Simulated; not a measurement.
Reactions of `BC[SiH](O)F`.

Program: an electronic-structure code. Geometries: PBE0-D4/def2-TZVP. ΔE: electronic, gas phase. CCSD(T)/CBS is the MP2 limit (def2-TZVPP, def2-QZVPP) plus CCSD(T) − MP2 in def2-TZVPP, frozen cores. This one scheme is used for every species, atoms too. Open shells (•) are unrestricted, without spin–orbit coupling. Spin–orbit coupling would lower the free atoms: a little for B, C, F, O, Si. For Se outer-core shells are correlated without core-valence functions, so the limit isn't a true one: a few kJ/mol of doubt a bond, and 10 to 20 or more in all where bonds break to atoms. Scalar relativity is left out up to krypton. Each species was taken in one conformer, which may not be the lowest.

Question: Order these by ΔE at CCSD(T)/CBS, lowest first. (An estimate is asked.)
A. `BC[SiH](O)F` + `O[SiH](O)S` → `O[SiH](O)S[SiH](O)F` + `BC`
B. `BC[SiH](O)F` + `N=CCl` → `BC[SiH2]O` + `N=C(F)Cl`
C. `BC[SiH](O)F` + `OCS[SiH3]` → `BSCO` + `O[SiH](F)C[SiH3]`
D. `BC[SiH](O)F` → `OBC(F)[SiH3]`
E. `BC[SiH](O)F` → `FCOB[SiH3]`
F. `BC[SiH](O)F` → `[CH2]` (triplet) + `B[SiH](O)F`
G. `BC[SiH](O)F` + H₂Se → `O[SiH](F)[SeH]` + `BC`
H. `BC[SiH](O)F` → B• + C• + F• + 6 H• + O• + Si•

Answer: A (-59.6 kJ/mol), G (-45.1 kJ/mol), C (-36.8 kJ/mol), B (+216.7 kJ/mol), D (+236.5 kJ/mol), E (+304.4 kJ/mol), F (+538.4 kJ/mol), H (+4217.2 kJ/mol).

Largest T1 diagnostic: 0.014, for `FCOB[SiH3]`.

Wall times of runs on species here (3 to 12 atoms): PBE0-D4/def2-TZVPP single point (16 runs), 0.5 to 6 s each on 2 to 4 threads, plus one NVIDIA H100 GPU for one of the runs; PBE0-D4/def2-TZVP vibrational analysis (13 runs), 1.9 s to 3 min each on 2 to 4 threads. They ran on various AMD EPYC, Arm Neoverse and Intel Xeon processors (where recorded). Some hosts and some GPUs were shared, and the program was a development build.
